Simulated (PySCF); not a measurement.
Isomers of C2H2ClF. Isolated molecules, 0 K electronic values unless said otherwise. Strings in code marks are SMILES.

Calculation: PBE-D3(BJ)/def2-TZVP // PBE0-D4/def2-TZVP (PySCF). Excitations are Tamm–Dancoff values on a coarser integration grid. The basis has no diffuse functions, so Rydberg states are missing or too high.

```tsv
species	S1 oscillator strength	brightest of the four lowest singlets (TDA) (eV)
`C=C(F)Cl`	0.001	7.21
`F/C=C/Cl`	0.001	6.79
`C(/Cl)=C/F`	0.001	7.04
```
